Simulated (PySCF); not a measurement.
One of the candidates below gave these computed data.

All candidates are C5H10BNO.

| technique | computed result |
| --- | --- |
| Dipole | 6.03 D [PBE0/def2-SVPD] |
| 13C NMR | chemical shifts (computed TMS as zero) by class: 158.6 (1 C), 152.3 (1 C), 119.8 (1 C), 118.7 (1 C), 47.6 (1 C) ppm [GIAO CAM-B3LYP/pcSseg-1] |
| XPS | B1s 193.6, C1s 291.0, C1s 291.0, C1s 292.1, C1s 292.2, C1s 292.6, N1s 407.2, O1s 540.5 eV [ΔSCF SCAN, pcX-2 on the ionised atom, pcseg-1 elsewhere, spin-free X2C] |
| UV, first state | lowest singlet excitation: 5.97 eV (208 nm, f = 0.249) [TDDFT PBE0/def2-SVPD] |
| Rotational structure | rotational constants A, B, C: 6.397, 1.079, 0.986 GHz [PBE0-D3(BJ)/def2-SVP] |
| 1H NMR | chemical shifts (computed TMS as zero) by class: 7.42 (1 H), 6.53 (1 H), 6.47 (1 H), 3.65 (2 H), 2.67 (2 H), 2.12 (3 H) ppm [GIAO CAM-B3LYP/pcSseg-1] |
| Valence photoelectron | vertical ionisation energy: 9.00 eV [ΔSCF PBE0/def2-SVPD] |
| Couplings | largest of the computed one-bond spin–spin couplings (means over like bonds): 13C–1H +213.6, 13C–1H +186.5, 13C–1H +184.3, 13C–1H +149.0 (×2), 11B–1H +109.9 (×3), 13C–13C +76.9, 13C–13C +74.5, 15N–1H -72.1 (×2) Hz [B3LYP/pcJ-1, spin–dipole term left out for some pairs] |

Gas-phase values; electronic properties from PySCF, density fitting. Levels stand in brackets. Geometry: PBE0-D3(BJ)/def2-SVP, one conformer, isolated molecule. NMR classes are plain means over equivalent atoms (diastereotopic ones count apart unless rotation or inversion swaps them), as if these changed places fast.

Question: Which candidate is it?
A. `CCB(CC)N=C=O`
B. `[BH3-][NH2+]Cc1ccco1`
C. `CC#CB(N)OCC`

Answer: B. It is `[BH3-][NH2+]Cc1ccco1`. Numbering: `[BH3-:1][NH2+:2][CH2:3][c:4]1[cH:5][cH:6][cH:7][o:8]1`. 5 carbons fall into 5 classes; from least to most shielded: substituted aromatic carbon [C4] (158.6 ppm), aromatic CH next to a ring oxygen [C7] (152.3 ppm), aromatic CH carbon [C6] (119.8 ppm), aromatic CH carbon [C5] (118.7 ppm), chain sp3 carbon bound to nitrogen [C3] (47.6 ppm). Hydrogen classes from least to most shielded: 1 H on an aromatic CH next to a ring oxygen, C7 (7.42 ppm), 1 H on an aromatic CH carbon, C6 (6.53 ppm), 1 H on an aromatic CH carbon, C5 (6.47 ppm), 2 H on an sp3 carbon bound to nitrogen, C3 (3.65 ppm), 2 H on a nitrogen bonded to B, C and 2 H, N2 (2.67 ppm, a mean of values up to 0.8 ppm apart in this geometry), 3 H on a four-coordinate boron, B1 (2.12 ppm). The couplings run between: +213.6 Hz, aromatic CH next to a ring oxygen [C7] and its hydrogen; +186.5 Hz, aromatic CH carbon [C6] and its hydrogen; +184.3 Hz, aromatic CH carbon [C5] and its hydrogen; +149.0 Hz, sp3 carbon bound to nitrogen [C3] and its hydrogen (with 1 like pair); +109.9 Hz, four-coordinate boron [B1] and its hydrogen (with 2 like pairs); +76.9 Hz, substituted aromatic carbon [C4] and aromatic CH carbon [C5]; +74.5 Hz, aromatic CH carbon [C6] and aromatic CH next to a ring oxygen [C7]; -72.1 Hz, nitrogen bonded to B, C and 2 H [N2] and its hydrogen (with 1 like pair). The core levels belong to: B1s 193.6 eV, four-coordinate boron [B1]; C1s 291.0 eV, aromatic CH carbon [C5]; C1s 291.0 eV, aromatic CH carbon [C6]; C1s 292.1 eV, aromatic CH next to a ring oxygen [C7]; C1s 292.2 eV, substituted aromatic carbon [C4]; C1s 292.6 eV, sp3 carbon bound to nitrogen [C3]; N1s 407.2 eV, nitrogen bonded to B, C and 2 H [N2]; O1s 540.5 eV, furan-type oxygen [O8]. S1 is mainly HOMO→LUMO (weight 0.89); the largest Löwdin shares of the orbital it empties are 0.26 on the aromatic CH next to a ring oxygen, 0.24 on the substituted aromatic carbon, 0.15 on an aromatic CH carbon and 0.13 on an aromatic CH carbon, of the orbital it fills 0.19 on the aromatic CH next to a ring oxygen, 0.17 on the substituted aromatic carbon, 0.17 on the furan-type oxygen and 0.14 on an aromatic CH carbon. The optimised geometry has point group C1 and is an asymmetric top.

The others, at the same levels:
- `CC#CB(N)OCC` fails: its computed lowest singlet excitation is 5.65 eV (219 nm, f = 0.000) (against 5.97 eV), rotational constant A is 2.320 GHz (against 6.397 GHz) and smallest rotational constant is 0.892 GHz (against 0.986 GHz).
- `CCB(CC)N=C=O` fails: its computed core binding energies are B1s 196.3, C1s 290.1 (×2), C1s 290.7 (×2), C1s 294.7, N1s 405.5, O1s 539.2 eV, lowest singlet excitation is 4.87 eV (254 nm, f = 0.001) (against 5.97 eV) and rotational constant A is 2.140 GHz (against 6.397 GHz).

Each candidate is one conformer, not necessarily the lowest. The conformers computed, where there is a choice (atom-mapped SMILES and torsion angles):
- `[BH3-:1][NH2+:2][CH2:3][c:4]1[cH:5][cH:6][cH:7][o:8]1`: B1–N2–C3–C4 180°, N2–C3–C4–C5 112°
- `[CH3:1][C:2]#[C:3][B:4]([NH2:5])[O:6][CH2:7][CH3:8]`: C3–B4–O6–C7 -3°, B4–O6–C7–C8 -88°, H–N5–B4–C3 180°, H–N5–B4–C3 -1°

Run times: 10 timed runs behind this (inputs of 18 atoms) needed 30 s to 3.5 min of wall time each (median 91 s), on one thread of various Arm Neoverse and Intel Xeon processors. For example: CAM-B3LYP/pcSseg-1 NMR shielding, 30 s; TDDFT PBE0/def2-SVPD (3 runs), 57 s to 3.5 min each; PBE0-D3(BJ)/def2-SVP geometry optimisation (3 runs), 80 s to 2.2 min each; B3LYP/pcJ-1 indirect spin-spin coupling, 1.8 min. This isn't a like-for-like benchmark. The hosts were shared with other jobs.
